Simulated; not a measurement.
`[SiH3][N]([SiH3])[InH2]` + `CCO` → `CC[O][InH2]` + `[SiH3]N[SiH3]` at 700 K and 1 bar (ligand exchange at the In–N bond).

Computed with an electronic-structure code on PBE0-D4/def2-TZVP structures; ΔE is electronic, products minus reactants. CCSD(T)/CBS adds triple-zeta CCSD(T) − MP2 to the extrapolated MP2 energy (def2 sets, frozen cores). This one scheme is used for every species. def2 core potentials past Kr. For In outer-core shells are correlated without core-valence functions, which leaves a few kJ/mol of doubt a bond. Each species was taken in one conformer, which may not be the lowest.

| species | CCSD(T)/CBS energy (Eh) | H − E (kJ/mol) | S (J/(mol·K)) |
| --- | --- | --- | --- |
| `[SiH3][N]([SiH3])[InH2]` | -827.51128 | 275.2 | 546.6 |
| `CCO` | -154.88256 | 262.0 | 346.5 |
| `CC[O][InH2]` | -345.28422 | 289.5 | 465.1 |
| `[SiH3]N[SiH3]` | -637.10515 | 245.6 | 444.2 |

H − E and S are ideal-gas, rigid-rotor, harmonic terms from PBE0-D4/def2-TZVP, for one conformer and one mirror image of each species. 1 Eh = 2625.50 kJ/mol, R = 8.31446 J/(mol·K).

Q: By hand: ΔE, ΔH, ΔS and ΔG.

A: ΔE = (-345.28422) + (-637.10515) − (-827.51128) − (-154.88256) = 0.00447 Eh = 11.7 kJ/mol. Δ(H − E) = 289.5 + 245.6 − 275.2 − 262.0 = -2.1, so ΔH = 9.6 kJ/mol. ΔS = 465.1 + 444.2 − 546.6 − 346.5 = 16.2 J/(mol·K). ΔG = 9.6 − 700 × (16.2)/1000 = -1.7 kJ/mol.

Q: By hand: the equilibrium constant, and the temperature at which ΔG would vanish if ΔH and ΔS stayed fixed.

A: log₁₀ K = −ΔG/(RT ln 10) = 0.1. ΔG = 0 at ΔH/ΔS = 593 K, though so small a ΔH makes that figure unsure.

TΔS isn't small against ΔH here. The sign of ΔG lies within the doubt. A doubt of 5 kJ/mol in ΔE shifts log₁₀ K by 0.4 here. Other conformers and mirror images would add mixing entropy, several J/(mol·K) or more a flexible species. Modes under 60 cm⁻¹, often nearly free rotors, make the harmonic entropy too high. These are equilibria of isolated gas molecules and say nothing of rates. Largest T1 diagnostic: 0.016 (customary marks: 0.02 for closed shells, 0.045 for open ones).

Wall-clock times of runs on species here (9 to 12 atoms): PBE0-D4/def2-TZVP relaxation (4 runs), 14 to 63 s each; PBE0-D4/def2-TZVP vibrational analysis (4 runs), 63 s to 5.3 min each. They ran on 2 to 4 threads of Arm Neoverse V1 (where recorded). Some hosts were shared, so the times are rough. The program was a development build.
